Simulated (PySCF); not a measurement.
Isomers of C4H9B, mass 68.080 u with the commonest isotopes. Computed with PySCF 2.14.0, PBE0-D3(BJ)/def2-SVP geometry optimisation, gas phase. One conformer each, none proved a minimum here; rigid rotors.

Problem. Order these by rotational constant A, smallest first.
A. `[CH2:1]=[C:2]([CH3:3])[BH:4][CH3:5]` with C1–C2–B4–C5 180°
B. `[BH2:1][CH:2]1[CH2:3][CH2:4][CH2:5]1` with H–B1–C2–C3 -37° and 146°, B1–C2–C3–C4 -148°, C2–C3–C4–C5 16°, C3–C4–C5–C2 -16°, B1–C2–C5–C4 147°
C. `[BH2:1][CH2:2][C:3](=[CH2:4])[CH3:5]` with H–B1–C2–C3 -16° and 167°, B1–C2–C3–C4 -111°

Solution. C (7437 MHz), A (8070 MHz), B (9916 MHz).

Problem. Order these by rotational constant B, largest first.
A. `[BH2:1][CH2:2][C:3](=[CH2:4])[CH3:5]` with H–B1–C2–C3 -16° and 167°, B1–C2–C3–C4 -111°
B. `[CH2:1]=[C:2]([CH3:3])[BH:4][CH3:5]` with C1–C2–B4–C5 180°
C. `[BH2:1][CH:2]1[CH2:3][CH2:4][CH2:5]1` with H–B1–C2–C3 -37° and 146°, B1–C2–C3–C4 -148°, C2–C3–C4–C5 16°, C3–C4–C5–C2 -16°, B1–C2–C5–C4 147°

Solution. C (4273 MHz), A (3849 MHz), B (3493 MHz).

Problem. Order these by radius of gyration √(Σ m r²/M), largest first.
A. `[BH2:1][CH:2]1[CH2:3][CH2:4][CH2:5]1` with H–B1–C2–C3 -37° and 146°, B1–C2–C3–C4 -148°, C2–C3–C4–C5 16°, C3–C4–C5–C2 -16°, B1–C2–C5–C4 147°
B. `[BH2:1][CH2:2][C:3](=[CH2:4])[CH3:5]` with H–B1–C2–C3 -16° and 167°, B1–C2–C3–C4 -111°
C. `[CH2:1]=[C:2]([CH3:3])[BH:4][CH3:5]` with C1–C2–B4–C5 180°

Solution. C (1.732 Å), B (1.655 Å), A (1.536 Å).

```json
{"SMILES": "C=C(C)BC", "point group": "–", "Ia (u·Å²)": "62.63", "Ib (u·Å²)": "144.70", "Ic (u·Å²)": "201.12", "κ": "-0.65", "μa (D)": "0.29", "μb (D)": "0.61", "μc (D)": "0.07"}
{"SMILES": "BCC(=C)C", "point group": "C1", "Ia (u·Å²)": "67.95", "Ib (u·Å²)": "131.30", "Ic (u·Å²)": "173.72", "κ": "-0.58", "μa (D)": "0.02", "μb (D)": "0.30", "μc (D)": "0.60"}
{"SMILES": "BC1CCC1", "point group": "near Cs", "Ia (u·Å²)": "50.96", "Ib (u·Å²)": "118.28", "Ic (u·Å²)": "152.06", "κ": "-0.71", "μa (D)": "0.68", "μb (D)": "0.01", "μc (D)": "0.33"}
```

Time and hardware: 3 timed runs behind this (PBE0-D3(BJ)/def2-SVP geometry optimisation; inputs of 14 atoms) took 49 to 77 s of wall time each, on one thread of Arm Neoverse V1 or Arm Neoverse V2 (where recorded). Some hosts were shared with other jobs, which can slow a run.
